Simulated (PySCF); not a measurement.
## Spin–spin couplings to the heavy atom in `CC[Te]CC`, C4H10Te

Cartesian coordinates in Å; atom numbers follow the order of the lines, from 1:
```xyz
15

C    -1.9306   -0.2513    0.2068
C    -1.3504    0.8137   -0.6998
Te   -0.0045    0.0623   -2.2249
C     1.4147   -0.7836   -0.8203
C     2.0572    0.2271    0.1063
H    -2.6319    0.1958    0.9317
H    -2.4747   -1.0168   -0.3662
H    -1.1480   -0.7647    0.7873
H    -0.8011    1.5826   -0.1370
H    -2.1346    1.3328   -1.2722
H     2.1593   -1.2785   -1.4631
H     0.8887   -1.5765   -0.2688
H     2.7611   -0.2699    0.7957
H     2.6132    0.9926   -0.4551
H     1.3101    0.7472    0.7255
```

Calculated values (PySCF 2.14.0): indirect couplings, PBE0/pcJ-1 (dyall-v2z on Te), gas phase, finite nuclei, structure from PBE0-D3(BJ)/def2-SVP.

Non-relativistic values:
```tsv
coupling	atoms	J (Hz)
1J(125Te,13C)	Te3 – C2/C4	146.2
2J(125Te,13C)	Te3 – C1/C5	2.5
2J(125Te,1H)	Te3 – H9/H10/H11/H12	-33.8
3J(125Te,1H)	Te3 – H6/H7/H8/H13/H14/H15	-13.0
```

What do two-component X2C with spin–orbit coupling give?

Answers


```
     coupling                       atoms  with spin–orbit (Hz)
1J(125Te,13C)                 Te3 – C2/C4                 215.0
2J(125Te,13C)                 Te3 – C1/C5                   7.7
 2J(125Te,1H)        Te3 – H9/H10/H11/H12                 -52.3
 3J(125Te,1H)  Te3 – H6/H7/H8/H13/H14/H15                  -8.0
```

The largest listed coupling, 1J(125Te,13C), ends at 1.47 times its non-relativistic value. Equivalent partners are averaged, as under fast rotation. In the static structure 2J(125Te,1H) spreads over -2.4, -102.5, -102.2, -2.2 Hz. In the static structure 3J(125Te,1H) spreads over -14.0, -3.3, -6.6, -14.2, -2.7, -7.5 Hz.

Timing: of two timed runs behind this (inputs of 15 atoms), the shorter needed 2.6 min of wall time and the longer 4.3 min, on one thread of Arm Neoverse V2. The hosts were shared, so the times are rough.
